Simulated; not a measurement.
The numbers below are computed, except where a source is named.
U, 92 electrons, occupied as [Rn] 5f3 6d1 7s2 (the NIST ground configuration).

Code: a radial shooting solver on a logarithmic mesh with Libxc functionals. Model: Dirac Kohn-Sham, PBE, spin-unpolarised, spherical densities, finite nucleus; open shells are shared between the two j in proportion to 2j + 1; Fermi nuclear charge, rms radius 5.8571 fm.

Energy parts (hartree):
total: -28064.8566
kinetic: 34315.9404
electron-nucleus: -72374.3465
Hartree: 10471.9227
exchange-correlation: -478.3732

Orbitals (lengths in bohr, moments of r in powers of bohr; <r^-3> diverges for s and p1/2; r(max) is where P^2 peaks):
| orbital | occ. | eigenvalue (hartree) | r(max) | <r^-3> |
|---|---|---|---|---|
| 1s1/2 | 2 | -4249.894 | 0.008131 | - |
| 2s1/2 | 2 | -793.7868 | 0.04858 | - |
| 2p1/2 | 2 | -766.2556 | 0.03464 | - |
| 2p3/2 | 4 | -625.6280 | 0.04357 | 35330 |
| 3s1/2 | 2 | -200.3779 | 0.1371 | - |
| 3p1/2 | 2 | -187.6717 | 0.1268 | - |
| 3p3/2 | 4 | -155.2728 | 0.1446 | 8763 |
| 3d3/2 | 4 | -134.8388 | 0.1112 | 1559 |
| 3d5/2 | 6 | -128.2629 | 0.1159 | 1200 |
| 4s1/2 | 2 | -51.04804 | 0.3051 | - |
| 4p1/2 | 2 | -45.28644 | 0.3009 | - |
| 4p3/2 | 4 | -36.84083 | 0.3354 | 2310 |
| 4d3/2 | 4 | -27.58118 | 0.3232 | 385.4 |
| 4d5/2 | 6 | -26.02722 | 0.3331 | 288.7 |
| 4f5/2 | 6 | -13.86170 | 0.2835 | 71.16 |
| 4f7/2 | 8 | -13.45692 | 0.2878 | 66.60 |
| 5s1/2 | 2 | -11.33007 | 0.6346 | - |
| 5p1/2 | 2 | -9.08928 | 0.6529 | - |
| 5p3/2 | 4 | -7.09375 | 0.7246 | 543.8 |
| 5d3/2 | 4 | -3.79683 | 0.7839 | 74.78 |
| 5d5/2 | 6 | -3.50074 | 0.8075 | 55.22 |
| 5f5/2 | 1.28571 | -0.13648 | 1.053 | 5.712 |
| 5f7/2 | 1.71429 | -0.10599 | 1.074 | 5.151 |
| 6s1/2 | 2 | -1.74593 | 1.353 | - |
| 6p1/2 | 2 | -1.09897 | 1.477 | - |
| 6p3/2 | 4 | -0.77357 | 1.671 | 84.66 |
| 6d3/2 | 0.4 | -0.09710 | 2.341 | 4.808 |
| 6d5/2 | 0.6 | -0.07905 | 2.473 | 3.237 |
| 7s1/2 | 2 | -0.15566 | 3.493 | - |

The highest occupied level is 6d5/2 at -2.151 eV. The density falls to 0.001 e/bohr^3 at r = 5.38 bohr. The electron density at the nucleus is 6.135e+06 e/bohr^3. Summed over all electrons, <r^2> = 105.2 bohr^2, which gives a Langevin (diamagnetic) susceptibility term of -83.3 x 10^-6 cm^3/mol.

Cost: the calculation behind this took 0.24 s (wall time) on one thread (processor not recorded).
